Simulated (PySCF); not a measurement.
A geometry optimisation, step by step.

Compound: WCp(NO)2F, C₅H₅FN₂O₂W (singlet state).
Bonds: W1–C2, W1–C3, W1–C4, W1–C5, W1–C6, W1–N12, W1–N14, W1–F16, C2–C3, C2–C6, C3–C4, C4–C5, C5–C6, N12–O13, N14–O15. Hydrogens: H7 on C2; H8 on C3; H9 on C4; H10 on C5; H11 on C6.

Method: PBE0-D3(BJ)/def2-SVP geometry optimisation, gas phase, def2 core potentials past Kr (PySCF); density fitting, grid level 1; the optimiser is geomeTRIC in internal coordinates, started from a GFN2-xTB structure with every atom displaced at random (about 0.03 Å). 12 of its 13 geometries are shown. The frame can shift and turn from step to step; on so coarse a grid that alone can change the energy by a few meV, and forces under 0.02 eV/Å are noise.

Step 0: E = -16854.2066 eV, largest atomic force 8.514 eV/Å
```
atom  x, y, z in Å  |  force x, y, z in eV/Å
W1      0.031   -0.130   -0.874   -4.103   1.716  -1.215
C2     -1.292    0.069    1.072    1.244   0.238   0.713
C3     -0.296    1.056    1.099    4.759   0.047   0.674
C4      1.114    0.382    1.118   -8.209  -2.074  -0.892
C5      0.732   -1.048    1.055    1.540   1.131   1.685
C6     -0.675   -1.178    1.071   -0.062  -1.803   0.960
H7     -2.301    0.270    1.234   -2.013   0.217  -0.145
H8     -0.328    2.135    1.319   -0.565  -0.320  -0.538
H9      1.974    0.838    1.401    3.084   1.415   0.408
H10     1.460   -1.822    1.277   -0.061  -0.396  -0.375
H11    -1.212   -2.149    1.166    0.413   0.673  -0.488
N12     1.417   -0.082   -1.952   -1.403  -0.106   1.001
O13     2.305    0.014   -2.638    4.001   0.332  -2.787
N14    -0.809    1.180   -1.957    1.781  -2.015   1.102
O15    -1.198    2.034   -2.618   -0.684   1.215  -0.412
F16    -0.957   -1.604   -1.705    0.278  -0.271   0.311
```

Step 1: E = -16855.3736 eV, largest atomic force 2.173 eV/Å
```
atom  x, y, z in Å  |  force x, y, z in eV/Å
W1     -0.008   -0.125   -0.907   -0.022  -0.077  -2.172
C2     -1.287    0.076    1.125   -0.585   0.182   0.242
C3     -0.268    1.063    1.088    1.580  -0.774   0.392
C4      0.988    0.353    1.092   -0.378   0.334   0.719
C5      0.724   -1.064    1.106    0.215   0.601   0.812
C6     -0.682   -1.199    1.131    0.019  -0.288   0.442
H7     -2.348    0.287    1.269   -0.013  -0.131  -0.365
H8     -0.304    2.141    1.238   -0.412   0.020  -0.315
H9      1.928    0.848    1.331    0.235  -0.135  -0.499
H10     1.464   -1.843    1.290   -0.075  -0.025  -0.328
H11    -1.204   -2.150    1.191   -0.140  -0.035  -0.252
N12     1.479   -0.053   -2.030   -1.285  -0.101   1.120
O13     2.430    0.042   -2.686    0.444   0.117  -0.158
N14    -0.786    1.158   -1.941    0.647  -0.276   0.221
O15    -1.203    2.070   -2.522   -0.455   0.646  -0.206
F16    -0.956   -1.637   -1.707    0.226  -0.056   0.347
```

Step 2: E = -16855.6074 eV, largest atomic force 1.191 eV/Å
```
atom  x, y, z in Å  |  force x, y, z in eV/Å
W1     -0.023   -0.130   -0.927   -0.222  -0.263  -1.140
C2     -1.299    0.066    1.122   -0.026   0.070   0.120
C3     -0.238    1.028    1.078   -0.387   0.451   0.281
C4      0.991    0.352    1.083    0.910   0.011   0.705
C5      0.722   -1.049    1.140   -0.040  -0.232   0.327
C6     -0.689   -1.211    1.155    0.229   0.176   0.225
H7     -2.372    0.278    1.208    0.298  -0.055  -0.236
H8     -0.305    2.109    1.172   -0.297   0.130  -0.229
H9      1.965    0.844    1.236   -0.293  -0.300  -0.375
H10     1.464   -1.833    1.287   -0.014  -0.069  -0.251
H11    -1.212   -2.162    1.180   -0.067  -0.113  -0.124
N12     1.465   -0.044   -1.999   -0.135   0.005   0.299
O13     2.455    0.075   -2.608   -0.089   0.035   0.157
N14    -0.784    1.180   -1.933    0.141   0.175   0.115
O15    -1.234    2.126   -2.447   -0.090   0.106  -0.005
F16    -0.940   -1.665   -1.681    0.081  -0.128   0.133
```

Step 3: E = -16855.7350 eV, largest atomic force 0.805 eV/Å
```
atom  x, y, z in Å  |  force x, y, z in eV/Å
W1     -0.043   -0.139   -0.945   -0.523  -0.222   0.080
C2     -1.290    0.061    1.112    0.185   0.006   0.126
C3     -0.234    1.038    1.071   -0.412  -0.148   0.027
C4      0.996    0.343    1.091    0.711   0.265   0.208
C5      0.734   -1.060    1.161   -0.413   0.025   0.024
C6     -0.679   -1.219    1.177    0.137   0.229  -0.070
H7     -2.364    0.263    1.129    0.144  -0.007  -0.053
H8     -0.364    2.119    1.080    0.008  -0.008  -0.073
H9      1.990    0.811    1.140   -0.304  -0.163  -0.123
H10     1.472   -1.855    1.241    0.023  -0.005  -0.098
H11    -1.208   -2.170    1.164   -0.008  -0.021  -0.012
N12     1.455   -0.031   -1.952    0.709   0.140  -0.355
O13     2.485    0.121   -2.493   -0.278  -0.047   0.214
N14    -0.794    1.210   -1.911   -0.154   0.265   0.085
O15    -1.269    2.186   -2.352    0.171  -0.224   0.063
F16    -0.923   -1.712   -1.649    0.005  -0.085  -0.043
```

Step 4: E = -16855.7617 eV, largest atomic force 0.328 eV/Å
```
atom  x, y, z in Å  |  force x, y, z in eV/Å
W1     -0.056   -0.147   -0.948   -0.105  -0.256   0.176
C2     -1.289    0.055    1.116    0.160   0.026   0.042
C3     -0.239    1.033    1.067   -0.203  -0.012  -0.042
C4      1.002    0.347    1.088    0.048   0.068   0.005
C5      0.728   -1.054    1.159   -0.063  -0.082  -0.017
C6     -0.679   -1.220    1.182    0.063   0.112  -0.117
H7     -2.359    0.255    1.116   -0.008   0.034   0.001
H8     -0.388    2.112    1.045    0.061   0.013  -0.012
H9      1.993    0.806    1.094   -0.082  -0.023  -0.022
H10     1.468   -1.852    1.210    0.025  -0.009  -0.036
H11    -1.207   -2.173    1.159    0.029   0.008   0.024
N12     1.468   -0.022   -1.934    0.255   0.088  -0.141
O13     2.515    0.142   -2.435   -0.207  -0.029   0.160
N14    -0.802    1.216   -1.892   -0.084   0.129   0.003
O15    -1.269    2.203   -2.316    0.086  -0.086   0.025
F16    -0.919   -1.736   -1.646    0.022   0.019  -0.049
```

Step 5: E = -16855.7707 eV, largest atomic force 0.224 eV/Å
```
atom  x, y, z in Å  |  force x, y, z in eV/Å
W1     -0.065   -0.155   -0.946   -0.042  -0.155   0.155
C2     -1.289    0.053    1.119    0.031  -0.013  -0.005
C3     -0.246    1.031    1.060   -0.029   0.039  -0.014
C4      0.998    0.348    1.081   -0.058  -0.033  -0.060
C5      0.729   -1.056    1.152    0.021   0.034  -0.021
C6     -0.676   -1.221    1.179   -0.012  -0.011  -0.075
H7     -2.358    0.253    1.116   -0.038   0.014   0.016
H8     -0.395    2.110    1.026    0.052   0.005   0.013
H9      1.983    0.807    1.068    0.063   0.049   0.008
H10     1.471   -1.853    1.187    0.000   0.012  -0.003
H11    -1.201   -2.174    1.156    0.003  -0.003   0.028
N12     1.471   -0.016   -1.915   -0.024   0.032  -0.002
O13     2.528    0.159   -2.385    0.009   0.011   0.037
N14    -0.808    1.217   -1.881    0.008  -0.013  -0.030
O15    -1.262    2.211   -2.299    0.013   0.025   0.011
F16    -0.915   -1.749   -1.651    0.005   0.009  -0.059
```

Step 7: E = -16855.7795 eV, largest atomic force 0.180 eV/Å
```
atom  x, y, z in Å  |  force x, y, z in eV/Å
W1     -0.085   -0.176   -0.946   -0.030   0.003  -0.012
C2     -1.295    0.042    1.119   -0.040  -0.014  -0.036
C3     -0.258    1.024    1.050    0.096   0.045  -0.007
C4      0.989    0.348    1.059   -0.032  -0.010  -0.034
C5      0.730   -1.058    1.131    0.022   0.016  -0.019
C6     -0.675   -1.230    1.167   -0.005  -0.038   0.025
H7     -2.366    0.241    1.125    0.002  -0.019   0.020
H8     -0.396    2.104    1.009   -0.022  -0.003   0.017
H9      1.972    0.815    1.023    0.033   0.018   0.026
H10     1.479   -1.849    1.148   -0.011  -0.003   0.025
H11    -1.193   -2.188    1.157   -0.012  -0.002   0.008
N12     1.473    0.003   -1.873   -0.156  -0.049   0.074
O13     2.551    0.215   -2.272    0.145   0.051  -0.049
N14    -0.813    1.213   -1.873    0.039  -0.071  -0.020
O15    -1.236    2.228   -2.270   -0.027   0.059   0.004
F16    -0.911   -1.766   -1.689   -0.001   0.017  -0.021
```

Step 8: E = -16855.7804 eV, largest atomic force 0.066 eV/Å
```
atom  x, y, z in Å  |  force x, y, z in eV/Å
W1     -0.090   -0.180   -0.949   -0.022   0.009  -0.025
C2     -1.296    0.034    1.117   -0.042   0.014  -0.030
C3     -0.260    1.019    1.048    0.046   0.000  -0.008
C4      0.987    0.345    1.053    0.024   0.007  -0.009
C5      0.730   -1.062    1.123    0.014  -0.011  -0.018
C6     -0.675   -1.237    1.161    0.018  -0.002   0.035
H7     -2.367    0.231    1.129    0.005  -0.014   0.012
H8     -0.399    2.099    1.012   -0.032  -0.006   0.009
H9      1.969    0.815    1.018   -0.006  -0.012   0.018
H10     1.480   -1.851    1.140   -0.003  -0.005   0.021
H11    -1.192   -2.196    1.156   -0.007   0.003  -0.002
N12     1.474    0.014   -1.861   -0.044  -0.025   0.024
O13     2.557    0.245   -2.238    0.056   0.027  -0.021
N14    -0.813    1.215   -1.873    0.009  -0.010   0.000
O15    -1.228    2.238   -2.258   -0.011   0.015   0.000
F16    -0.910   -1.764   -1.710   -0.004   0.010  -0.006
```

Step 9: E = -16855.7806 eV, largest atomic force 0.031 eV/Å
```
atom  x, y, z in Å  |  force x, y, z in eV/Å
W1     -0.091   -0.179   -0.953   -0.007   0.013  -0.023
C2     -1.298    0.028    1.114    0.017   0.009  -0.015
C3     -0.261    1.014    1.048    0.013  -0.004  -0.006
C4      0.987    0.340    1.051    0.018   0.024   0.003
C5      0.731   -1.066    1.118   -0.015  -0.008  -0.012
C6     -0.674   -1.243    1.157    0.006  -0.013   0.021
H7     -2.369    0.222    1.131    0.007  -0.007   0.004
H8     -0.403    2.093    1.018   -0.019  -0.001   0.002
H9      1.969    0.812    1.022   -0.020  -0.016   0.005
H10     1.481   -1.856    1.137   -0.002  -0.004   0.011
H11    -1.191   -2.202    1.152   -0.002  -0.002  -0.007
N12     1.476    0.025   -1.858    0.028   0.007  -0.010
O13     2.560    0.267   -2.226   -0.021  -0.001   0.006
N14    -0.813    1.220   -1.871    0.001   0.017   0.018
O15    -1.228    2.247   -2.249    0.003  -0.018   0.001
F16    -0.910   -1.757   -1.726   -0.006   0.004   0.003
```

Step 10: E = -16855.7806 eV, largest atomic force 0.065 eV/Å
```
atom  x, y, z in Å  |  force x, y, z in eV/Å
W1     -0.091   -0.175   -0.955    0.007  -0.006   0.002
C2     -1.297    0.021    1.112    0.009   0.004  -0.002
C3     -0.261    1.008    1.051   -0.019  -0.012   0.000
C4      0.986    0.336    1.053    0.015   0.009   0.007
C5      0.732   -1.071    1.114   -0.008  -0.010  -0.005
C6     -0.673   -1.249    1.152    0.006   0.005   0.003
H7     -2.368    0.214    1.131    0.000   0.002  -0.002
H8     -0.407    2.088    1.026   -0.003  -0.002  -0.002
H9      1.969    0.808    1.029   -0.011  -0.010  -0.004
H10     1.482   -1.861    1.134    0.003   0.000   0.002
H11    -1.190   -2.208    1.145    0.003   0.000  -0.007
N12     1.476    0.035   -1.858    0.055   0.023  -0.025
O13     2.561    0.284   -2.224   -0.048  -0.014   0.017
N14    -0.813    1.227   -1.867   -0.008   0.032   0.013
O15    -1.229    2.256   -2.240    0.006  -0.019  -0.002
F16    -0.910   -1.748   -1.737   -0.007  -0.003   0.003
```

Step 11: E = -16855.7807 eV, largest atomic force 0.037 eV/Å
```
atom  x, y, z in Å  |  force x, y, z in eV/Å
W1     -0.090   -0.171   -0.956    0.011  -0.001   0.004
C2     -1.296    0.016    1.111    0.008  -0.006   0.004
C3     -0.262    1.004    1.054   -0.018  -0.006   0.004
C4      0.987    0.332    1.054   -0.005  -0.002   0.005
C5      0.732   -1.075    1.111   -0.005  -0.003  -0.001
C6     -0.672   -1.254    1.148    0.000   0.005  -0.005
H7     -2.368    0.208    1.131   -0.002   0.004  -0.003
H8     -0.410    2.083    1.032    0.006  -0.001  -0.002
H9      1.969    0.804    1.033    0.001  -0.001  -0.005
H10     1.483   -1.864    1.131    0.003   0.002  -0.002
H11    -1.189   -2.213    1.137    0.004  -0.002  -0.006
N12     1.477    0.044   -1.859    0.029   0.018  -0.016
O13     2.560    0.296   -2.224   -0.030  -0.011   0.012
N14    -0.813    1.235   -1.861   -0.002   0.012   0.007
O15    -1.231    2.263   -2.232    0.004  -0.009   0.001
F16    -0.910   -1.742   -1.743   -0.004   0.000   0.004
```

Step 12: E = -16855.7808 eV, largest atomic force 0.021 eV/Å
```
atom  x, y, z in Å  |  force x, y, z in eV/Å
W1     -0.090   -0.165   -0.957    0.015  -0.003   0.011
C2     -1.296    0.008    1.110   -0.001  -0.012   0.008
C3     -0.263    0.997    1.059   -0.009   0.001   0.007
C4      0.986    0.327    1.056   -0.017  -0.012   0.003
C5      0.734   -1.081    1.106    0.003   0.003   0.002
C6     -0.670   -1.262    1.141   -0.005   0.001  -0.008
H7     -2.368    0.198    1.131   -0.003   0.003  -0.003
H8     -0.414    2.076    1.043    0.011   0.000  -0.001
H9      1.968    0.800    1.038    0.011   0.008  -0.004
H10     1.485   -1.869    1.122    0.003   0.003  -0.005
H11    -1.186   -2.221    1.123    0.003  -0.002  -0.003
N12     1.477    0.057   -1.859   -0.014   0.002   0.001
O13     2.560    0.312   -2.224    0.008   0.000  -0.002
N14    -0.814    1.245   -1.852    0.001  -0.004  -0.008
O15    -1.233    2.274   -2.219   -0.003   0.012   0.001
F16    -0.910   -1.732   -1.751   -0.003   0.001   0.001
```

Q: Summarise the path.

A: The energy falls by 151.88 kJ/mol from step 0 to step 12; nine tenths of that is first reached at step 3. It falls at every step. The largest force goes from 8.514 to 0.021 eV/Å. Among the bonds W1–C5 changes most, from 2.249 to 2.402 Å; the atoms move by 0.225 Å rms after alignment.

Q: Follow the three bonds and two angles with the largest change from start to end.

A: 
```
step  E above end (kJ/mol)  largest force (eV/Å)  W1–C5 (Å)  C3–C4 (Å)  W1–C6 (Å)  W1–C4–H9 (°)  W1–C3–H8 (°)
   0                151.88                 8.514      2.249      1.564      2.320         137.2         132.3
   1                 39.28                 2.173      2.339      1.443      2.400         131.6         128.7
   2                 16.72                 1.191      2.381      1.402      2.439         127.1         125.1
   3                  4.41                 0.805      2.425      1.413      2.464         121.9         121.0
   4                  1.84                 0.328      2.425      1.418      2.465         120.1         119.5
   5                  0.97                 0.224      2.418      1.419      2.454         119.4         119.1
   6                  0.42                 0.191      2.407      1.419      2.443         119.0         119.0
   7                  0.13                 0.180      2.399      1.418      2.433         118.9         119.2
   8                  0.04                 0.066      2.397      1.417      2.432         119.1         119.3
   9                  0.02                 0.031      2.399      1.418      2.433         119.3         119.4
  10                  0.01                 0.065      2.401      1.417      2.436         119.5         119.5
  11                  0.00                 0.037      2.402      1.417      2.437         119.5         119.5
  12                  0.00                 0.021      2.402      1.418      2.437         119.5         119.4
```

What follows is the cost of the whole optimisation. Time: 6.0 min of wall time; peak memory 0.92 GiB. Hardware: Arm Neoverse V2, one thread, shared host.
